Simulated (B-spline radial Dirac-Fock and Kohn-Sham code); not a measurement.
## Binding energies of No⁺ in different valence configurations

Model: Dirac-Fock energy differences between relaxed states, corrected for Breit and QED terms. Program: an atomic code on a B-spline grid. The model has no electron correlation.

Reference: the tabulated ground configuration [Rn] 5f14 7s1, with 2p1/2 28267.6 eV, 3s 7695.4 eV, 3p3/2 5723.2 eV, 3d3/2 5041.9 eV, 4p3/2 1484.9 eV, 4d5/2 1086.1 eV, Kα1 127349.7 eV, Kβ1 143488.2 eV, Lα1 17105.5 eV, Lβ2 20775.7 eV.

Question: One of these configurations gives the following shifts from the reference, in eV: average energy +3.45, 2p1/2 +8.52, 3s +9.05, 3p3/2 +9.03, 3d3/2 +8.96, 4p3/2 +8.98, 4d5/2 +8.96, Kα1 -0.47, Kβ1 -0.86, Lα1 -0.35, Lβ2 -0.31. Which?
A. [Rn] 5f13 7s2
B. [Rn] 5f13 7s1 7p1
C. [Rn] 5f14 6d1
D. [Rn] 5f14 7p1

Answer: A. The others give [Rn] 5f13 7s1 7p1: 2p1/2 +10.18; [Rn] 5f14 7p1: 2p1/2 +1.80; [Rn] 5f14 6d1: 2p1/2 -1.32.

Values without a named source are computed, but for edge energies of neutral atoms, which are taken from tables.
